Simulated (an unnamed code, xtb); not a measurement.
One start relaxed at several levels (xtb for GFN2-xTB, else the unnamed code in def2-TZVP; the unnamed code runs restricted): Cl2H4O2Si2 (intended: SMILES O[Si@H](Cl)[Si@H](O)Cl), force-field geometry of the drawing.

```xyz
10

O     -0.1061    -2.1424     0.9762
Si     0.2917    -0.4729     1.0058
Cl    -1.0844     0.5568     2.2021
Si     0.2285     0.3494    -1.0705
O      0.6305     2.0179    -1.0414
Cl    -1.6968     0.1033    -1.8562
H     -1.0302    -2.1745     0.6217
H      1.6441    -0.3012     1.5562
H      1.1960    -0.3730    -1.9095
H     -0.0733     2.4364    -0.4844
```
Charge 0, spin multiplicity 1.

Bonds are judged by distance (1.2 times the sum of covalent radii, 1.32 for bridging hydrogen, 1.5 where pieces are held stiffly; atoms across a flat four-ring of two O, N, S or halogen bridges, and doubly bridged s-block atoms, are not joined).

```json
[
 {"level": "GFN2-xTB", "first stationary point": "very flat minimum (lowest mode 15 cm⁻¹; its symmetry is not resolved)", "lowering from it (kcal/mol)": "0.0", "final structure": "same bonds", "point group": "C2", "Cl–Si bonds (Å)": "2.039", "O–Si bonds (Å)": "1.621", "Si–Si bonds (Å)": "2.303", "lowest mode (cm⁻¹)": "15", "rough cost (core-s, shared machine)": "-"},
 {"level": "PBE", "first stationary point": "minimum", "lowering from it (kcal/mol)": "0.0", "final structure": "same bonds", "point group": "C2", "Cl–Si bonds (Å)": "2.095", "O–Si bonds (Å)": "1.653", "Si–Si bonds (Å)": "2.361", "lowest mode (cm⁻¹)": "33", "rough cost (core-s, shared machine)": "400"},
 {"level": "B3LYP (VWN5)", "first stationary point": "minimum", "lowering from it (kcal/mol)": "0.0", "final structure": "same bonds", "point group": "C2", "Cl–Si bonds (Å)": "2.090", "O–Si bonds (Å)": "1.640", "Si–Si bonds (Å)": "2.360", "lowest mode (cm⁻¹)": "32", "rough cost (core-s, shared machine)": "600"}
]
```

GFN2-xTB: Another start of this set ends 1.81 kcal/mol lower at this level (same bonds; that end against this one: sorted bond angles differing by up to 11°; Cl–Si–Si–O torsions 127° against 58°; C2).
